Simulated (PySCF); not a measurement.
PySCF input:

```python
from pyscf import gto, scf, dft

mol = gto.M(
    atom='''
    Se    0.19742117   -0.16359053    0.58407614
    Cl    0.90839488    1.43153558   -0.62899113
    Cl   -1.25707067   -1.14350709   -0.61827994
    H    -0.78483133    0.66559362    1.34501945
    ''',
    basis='def2-tzvpd',
    charge=1,
    spin=0,
    verbose=4,
)

mf = dft.RKS(mol, xc='tpssh').density_fit(auxbasis='def2-universal-jkfit')
mf.grids.level = 3
mf.conv_tol = 1e-9
mf.max_cycle = 100
mf.max_memory = 1500
mf.kernel()
if not mf.converged:
    mf = mf.newton()
    mf.kernel(mf.make_rdm1())
mf.analyze()
```

Task: Which total energy does the run end on?

Result: -3322.22547 Eh (TPSSh/def2-TZVPD).

It need not be the lowest isomer of its formula.
